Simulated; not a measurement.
All-electron atom: the xenon ion Xe4+ in [Kr] 4d10 5s1 5p3 (not the ground configuration). Method: Dirac Kohn-Sham, XLYP, spin-unpolarised, spherical densities, point nucleus; open shells fill j = l - 1/2 first; computed with a radial shooting solver on a logarithmic mesh with Libxc functionals.

Radial electron density D(r) = 4 pi r^2 rho(r):

| r (bohr) | D(r) (e/bohr) |
|---|---|
| 0.001063 | 2.353 |
| 0.001227 | 3.012 |
| 0.001406 | 3.793 |
| 0.001624 | 4.827 |
| 0.00186 | 6.040 |
| 0.002148 | 7.629 |
| 0.002461 | 9.469 |
| 0.002842 | 11.84 |
| 0.003256 | 14.53 |
| 0.003761 | 17.93 |
| 0.004309 | 21.70 |
| 0.004976 | 26.31 |
| 0.005701 | 31.24 |
| 0.006584 | 37.02 |
| 0.007543 | 42.88 |
| 0.008711 | 49.30 |
| 0.009981 | 55.29 |
| 0.01153 | 61.17 |
| 0.01321 | 65.86 |
| 0.01525 | 69.45 |
| 0.01747 | 71.21 |
| 0.02002 | 71.25 |
| 0.02312 | 69.56 |
| 0.02649 | 66.88 |
| 0.03059 | 63.94 |
| 0.03505 | 62.27 |
| 0.04047 | 62.93 |
| 0.04637 | 66.55 |
| 0.05355 | 73.30 |
| 0.06135 | 81.02 |
| 0.07085 | 88.05 |
| 0.08118 | 91.05 |
| 0.09375 | 88.70 |
| 0.1074 | 81.81 |
| 0.124 | 72.69 |
| 0.1421 | 66.46 |
| 0.1641 | 65.64 |
| 0.188 | 70.03 |
| 0.2172 | 75.72 |
| 0.2488 | 76.40 |
| 0.2873 | 68.42 |
| 0.3292 | 54.16 |
| 0.3771 | 38.92 |
| 0.4356 | 28.15 |
| 0.499 | 25.44 |
| 0.5763 | 27.71 |
| 0.6603 | 29.76 |
| 0.7625 | 28.10 |
| 0.8736 | 22.92 |
| 1.009 | 16.07 |
| 1.156 | 10.62 |
| 1.335 | 6.901 |
| 1.529 | 4.966 |
| 1.766 | 3.702 |
| 2.024 | 2.686 |
| 2.337 | 1.674 |
| 2.677 | 0.9000 |
| 3.092 | 0.3768 |
| 3.543 | 0.1322 |
| 4.091 | 0.03275 |
| 4.687 | 0.006295 |
| 5.413 | 0.0007530 |

D(r) has 4 maxima, at r = 0.0188, 0.0825, 0.235, 0.676 bohr, and minima at 0.0365, 0.155, 0.495 bohr, inside which lie 2.02, 11.19, 29.02 electrons.

The run behind this needed 0.19 s of wall time on one thread of Arm Neoverse N1. The host was shared with other jobs, which can slow a run.
